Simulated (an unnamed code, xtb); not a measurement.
## Relative energy of two isomers of C4H8B2F2

We compare I, `B/C(=C\C)CB(F)F`, a singlet, with II, `FB(F)[C@@H]1BCCC1`, a singlet. Both are isolated molecules in the gas phase, relaxed with B3LYP-D3(BJ)/def2-SVP, each in the lowest conformer that the search found.

I (Å):

```yaml
atoms:
  - { symbol: C, position_ang: [-0.8456, -0.0627, 0.6451] }
  - { symbol: C, position_ang: [-1.8472, 0.8422, 0.8107] }
  - { symbol: C, position_ang: [-1.9094, 2.0108, 1.7386] }
  - { symbol: C, position_ang: [-1.0013, -1.1619, -0.3894] }
  - { symbol: B, position_ang: [0.4620, -0.0142, 1.4627] }
  - { symbol: B, position_ang: [0.0482, -1.1215, -1.5524] }
  - { symbol: F, position_ang: [0.9654, -0.1710, -1.6561] }
  - { symbol: F, position_ang: [0.0606, -2.0508, -2.4982] }
  - { symbol: H, position_ang: [1.2850, -0.8890, 1.3228] }
  - { symbol: H, position_ang: [0.6949, 0.8560, 2.2621] }
  - { symbol: H, position_ang: [-2.7490, 0.7203, 0.1897] }
  - { symbol: H, position_ang: [-2.7771, 1.9132, 2.4151] }
  - { symbol: H, position_ang: [-2.0757, 2.9402, 1.1654] }
  - { symbol: H, position_ang: [-1.0028, 2.1273, 2.3439] }
  - { symbol: H, position_ang: [-2.0092, -1.1707, -0.8462] }
  - { symbol: H, position_ang: [-0.8945, -2.1594, 0.0792] }
```

II (Å):

```yaml
atoms:
  - { symbol: C, position_ang: [0.2038, -0.0594, 0.3581] }
  - { symbol: C, position_ang: [-1.9212, 0.4293, 1.6711] }
  - { symbol: C, position_ang: [-2.0220, 0.9915, 0.2374] }
  - { symbol: C, position_ang: [-0.5651, 1.1532, -0.2344] }
  - { symbol: B, position_ang: [0.1922, -1.3448, -0.5234] }
  - { symbol: B, position_ang: [-0.6002, -0.4142, 1.6708] }
  - { symbol: F, position_ang: [-0.7057, -1.5314, -1.4849] }
  - { symbol: F, position_ang: [1.0620, -2.3295, -0.3415] }
  - { symbol: H, position_ang: [1.2669, 0.1152, 0.6058] }
  - { symbol: H, position_ang: [-0.2242, -1.1747, 2.5271] }
  - { symbol: H, position_ang: [-2.8307, -0.0598, 2.0547] }
  - { symbol: H, position_ang: [-1.7048, 1.2508, 2.3911] }
  - { symbol: H, position_ang: [-2.5332, 0.2569, -0.4076] }
  - { symbol: H, position_ang: [-2.5934, 1.9306, 0.1651] }
  - { symbol: H, position_ang: [-0.4870, 1.2327, -1.3300] }
  - { symbol: H, position_ang: [-0.1422, 2.0829, 0.1838] }
```

Problem. Estimate which is lower in electronic energy at CCSD(T)/def2-SVP + ΔMP2/def2-TZVPP, and by roughly how much.

Solution. The CCSD(T)/def2-SVP + ΔMP2/def2-TZVPP calculation puts structure II lower, by 1.012 eV.

Level by level:

```json
{"level": "GFN2-xTB", "geometry": "GFN2-xTB", "E(II) − E(I) (eV)": "−0.916", "departure from the last row (eV)": "+0.096", "job, with rough time for the two": "optimisation"}
{"level": "HF/STO-3G", "geometry": "GFN2-xTB", "E(II) − E(I) (eV)": "−2.118", "departure from the last row (eV)": "−1.107", "job, with rough time for the two": "single point, 0.4 s"}
{"level": "r2SCAN-D4/def2-SVP", "geometry": "GFN2-xTB", "E(II) − E(I) (eV)": "−1.202", "departure from the last row (eV)": "−0.191", "job, with rough time for the two": "single point, 4.5 s"}
{"level": "B3LYP-D3(BJ)/def2-SVP", "geometry": "B3LYP-D3(BJ)/def2-SVP", "E(II) − E(I) (eV)": "−0.999", "departure from the last row (eV)": "+0.013", "job, with rough time for the two": "optimisation, 83 s"}
{"level": "HF/def2-SVP", "geometry": "B3LYP-D3(BJ)/def2-SVP", "E(II) − E(I) (eV)": "−0.909", "departure from the last row (eV)": "+0.103", "job, with rough time for the two": "part of the CCSD(T) run"}
{"level": "MP2/def2-SVP", "geometry": "B3LYP-D3(BJ)/def2-SVP", "E(II) − E(I) (eV)": "−1.160", "departure from the last row (eV)": "−0.149", "job, with rough time for the two": "part of the CCSD(T) run"}
{"level": "CCSD(T)/def2-SVP", "geometry": "B3LYP-D3(BJ)/def2-SVP", "E(II) − E(I) (eV)": "−1.055", "departure from the last row (eV)": "−0.044", "job, with rough time for the two": "single point"}
{"level": "CCSD(T)/def2-SVP + ΔMP2/def2-TZVPP", "geometry": "B3LYP-D3(BJ)/def2-SVP", "E(II) − E(I) (eV)": "−1.012", "departure from the last row (eV)": "", "job, with rough time for the two": "single point, 2.2 min"}
```

As drawn, II has 1 C–B, 1 C–C, 1 C–H in place of 1 C=C, 1 B–H. Structure I has no ring, II a 5-membered ring.

None of the levels shown reverses the order. The largest departure from CCSD(T)/def2-SVP + ΔMP2/def2-TZVPP is that of HF/STO-3G, 1.107 eV. The last row adds to CCSD(T) the change of the MP2 difference between the two basis sets, here +0.044 eV.

With thermal terms from frequencies at re-optimised GFN2-xTB minima (ideal gas, soft modes damped towards free rotors, one conformer each, 298.15 K, 1 atm): on the last row, ΔE + ΔZPE = −0.862, ΔH = −0.914, ΔG = −0.799 eV.

The correlated steps freeze 8 core orbitals. Mirror images aren't counted in ΔG. Programs: unnamed code, xtb 6.7.1; the last row on 4 threads of Arm Neoverse V1 on a shared host.
